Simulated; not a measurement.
Reactions of CH₇BGeO₂ (`O[BH][GeH2][CH2]O`).

Calculated with an electronic-structure code (gas phase, PBE0-D4/def2-TZVP geometries, no zero-point term in ΔE). CCSD(T)/CBS adds triple-zeta CCSD(T) − MP2 to the extrapolated MP2 energy (def2 sets, frozen cores). This one scheme is used for every species. For Ge outer-core shells are correlated without core-valence functions, which leaves a few kJ/mol of doubt a bond. Scalar relativity is left out up to krypton. Each species was taken in one conformer, which may not be the lowest.

(1) Order these by ΔE at CCSD(T)/CBS, lowest first. (Best estimate.)
A. `O[BH][GeH2][CH2]O` + `[BH2][AlH][SiH3]` → `[BH2][AlH][BH]O` + `O[CH2][GeH2][SiH3]`
B. `O[BH][GeH2][CH2]O` + `C=C(N)S[SiH3]` → `C=C(N)SBO` + `O[CH2][GeH2][SiH3]`
C. `O[BH][GeH2][CH2]O` + `C=[C](N)[AlH2]` → `C=[C]([AlH2])BO` + `[NH2][GeH2][CH2]O`
D. `O[BH][GeH2][CH2]O` + `N[SiH3]` → `O[BH][GeH3]` + `N[SiH2]CO`
E. `O[BH][GeH2][CH2]O` + `C[SiH](O)[SiH3]` → `C[SiH](O)BO` + `O[CH2][GeH2][SiH3]`
F. `O[BH][GeH2][CH2]O` + SiH₄ → `O[CH2][GeH2][SiH3]` + `BO`

Largest T1 diagnostic: 0.014, for `[BH2][AlH][BH]O`.

Answers

(1) C (-20.8 kcal/mol), B (-14.8 kcal/mol), F (-6.5 kcal/mol), D (-4.5 kcal/mol), E (-0.8 kcal/mol), A (+4.2 kcal/mol).

Wall times of runs on species here (5 to 12 atoms): PBE0-D4/def2-TZVP relaxation (16 runs), 2 to 79 s each; PBE0-D4/def2-TZVP vibrational analysis (12 runs), 9 s to 3.1 min each. They ran on 2 to 4 threads of various AMD EPYC, Arm Neoverse and Intel Xeon processors (where recorded). Some hosts were shared with other jobs. The program was a development build.
